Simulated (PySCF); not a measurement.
C₄H₇F. Atoms are numbered in the order given.

```xyz
12

C     -0.1143     2.0628     0.0000
C      0.6335     0.7605     0.0000
C      0.1042    -0.4628     0.0000
C     -1.3250    -0.8990     0.0000
F      0.9399    -1.5273     0.0000
H      0.1472     2.6654    -0.8858
H     -1.2049     1.9247     0.0000
H      0.1472     2.6654     0.8858
H      1.7284     0.8045     0.0000
H     -1.5270    -1.5190    -0.8882
H     -1.5270    -1.5190     0.8882
H     -2.0135    -0.0453     0.0000
```

Geometry: ωB97X-D3(BJ)/def2-SVP.

All values below come from PBE/def2-TZVP in PySCF.

Atomic charges (e):

```
atom  Mulliken  meta-Löwdin    IAO
----  --------  -----------  -----
C1       -0.31        -0.34  -0.42
C2       -0.19          ___  -0.22
C3        0.20         0.27   0.28
C4       -0.36        -0.37  -0.45
F5       -0.18          ___  -0.27
H6        0.12          ___   0.15
H7        0.10          ___   0.14
H8        0.12          ___   0.15
H9        0.11         0.13   0.16
H10       0.13          ___   0.16
H11       0.13          ___   0.16
H12       0.11          ___   0.16
```

Q: What belongs in the gaps? (An estimate is asked for; the answer gives what the named calculation found.)

A: 
- C2, meta-Löwdin: -0.19
- F5, meta-Löwdin: -0.26
- H6, meta-Löwdin: 0.13
- H7, meta-Löwdin: 0.12
- H8, meta-Löwdin: 0.13
- H10, meta-Löwdin: 0.13
- H11, meta-Löwdin: 0.13
- H12, meta-Löwdin: 0.13

Computed Mayer and Wiberg (Löwdin basis) orders of the bonds:
```
bond    Mayer  Wiberg
------  -----  ------
C1–C2    0.97    1.31
C2–C3    1.87    1.96
C3–C4    1.01    1.28
C3–F5    1.04    1.68
C1–H6    0.95    0.89
C1–H7    0.97    0.89
C1–H8    0.95    0.89
C2–H9    0.95    0.81
C4–H10   0.95    0.88
C4–H11   0.95    0.88
C4–H12   0.96    0.89
```
